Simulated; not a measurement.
Gas-phase electronic energies from the program, PBE0-D4/def2-TZVP geometries. CCSD(T)/CBS is the MP2 limit (def2-TZVPP, def2-QZVPP) plus CCSD(T) − MP2 in def2-TZVPP, frozen cores. This one scheme is used for every species. DFT in def2-TZVPP. For Se outer-core shells are correlated without core-valence functions, which leaves a few kJ/mol of doubt a bond. Scalar relativity is left out up to krypton. One conformer a species, not always the lowest.

`CS[SiH3]` + `NC(Cl)=[Se]` → `[SiH3]NC(Cl)=[Se]` + CH₃SH  (ligand exchange at the Si–S bond)

```tsv
level	ΔE (kJ/mol)
PBE-D4	17.3
PBE0-D4	16.4
B2PLYP	7.9
LC-ωPBE	15.2
```

Q: What does CCSD(T)/CBS give? (Best estimate.)

A: The calculation gave: +6.8 kJ/mol. The listed levels differ from it by 10.5, 9.6, 1.1, 8.4 kJ/mol.

Q: What do rigid-rotor, harmonic-oscillator terms from PBE0-D4/def2-TZVP frequencies (298.15 K, 1 bar) make of the CCSD(T)/CBS value? (An estimate is asked.)

A: The calculation gave: ΔZPE = -5.7 kJ/mol, ΔH = +1.1 kJ/mol, ΔS = -12 J/(mol·K), ΔG = +4.6 kJ/mol.

Largest T1 diagnostic among the species: 0.016.

Leaving LDA and LC-ωPBE aside and taking each functional with its dispersion term where it has one, the values, not all of them listed here, spread over 10.7 kJ/mol, from CAM-B3LYP-D4 to PBE-D4. LDA lies −4.8 kJ/mol from PBE without D4. The D4 term adds −3.2 kJ/mol with B3LYP and −1.9 kJ/mol with PBE0; it sums over pairs of atoms, weighted by their polarisabilities, and B3LYP, whose exchange is more repulsive, gets the larger term. At CCSD(T), def2-SVP lies −5.5 kJ/mol from the extrapolated value and def2-TZVPP −3.0 kJ/mol.

B3LYP here is the variant with VWN-RPA as its local correlation; programs differ in this.

CCSD(T)/CBS has its own doubt, a few kJ/mol and more with outer-core shells, so smaller differences from it don't rank the levels.

Wall-clock times of runs on species here (6 to 9 atoms): PBE-D4/def2-TZVPP single point (4 runs), 0.4 to 3.6 s each; CAM-B3LYP-D4/def2-TZVPP single point (4 runs), 0.45 to 4.4 s each; MP2/def2-QZVPP single point (3 runs), 6.5 to 34 s each; PBE0-D4/def2-TZVP vibrational analysis (4 runs), 7.5 s to 2.8 min each. They ran on 2 to 4 threads of various AMD EPYC, Arm Neoverse and Intel Xeon processors (where recorded). Some hosts were shared, and the program was a development build.
